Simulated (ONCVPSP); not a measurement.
**Pseudopotential generation for Po: ONCV, PBE, scalar-relativistic.**

Po, optimised norm-conserving Vanderbilt (ONCV), made with ONCVPSP 4.0.1 (PBE, scalar-relativistic). Core [Xe] 4f14 5d10, reference 6s2 6p4. Waves: 6s: rc 1.55 bohr, ncon 3, nbas 6, qcut 4.8 1/bohr, 3 projectors, debl 3.5 Ha; 6p: rc 2.00 bohr, ncon 3, nbas 7, qcut 4.6 1/bohr, 2 projectors, debl 2.2 Ha; d scattering state at 0.07 Ha: rc 1.55 bohr, ncon 3, nbas 6, qcut 5.4 1/bohr, local. Local part: the d channel. Core correction: Teter function, fcfact 4.75, rcfact 1.3.

All-electron outer shells of the reference configuration (PBE, scalar-relativistic, ld1.x):

```
shell  level (eV)  outermost node (bohr)  outermost maximum (bohr)
   5p     -106.19                   0.47                      0.83
   5d      -33.23                   0.50                      0.99
   6s      -16.91                   0.96                      1.79
   6p       -5.62                   1.11                      2.30
```

(1) Does the generator finish with these settings?

## Answers

(1) No. ONCVPSP 4.0.1 stopped with "ERROR pspot: first pseudo wave function has node, program will stop": the optimised pseudo-wave of the first projector has a node, so the radial equation cannot be inverted for a potential. It happened in the s channel.

Time and hardware: the ONCVPSP run behind this lasted 0.58 s of wall time on one thread (processor not recorded). Command: `oncvpsp.x < Po.dat > Po.out`.
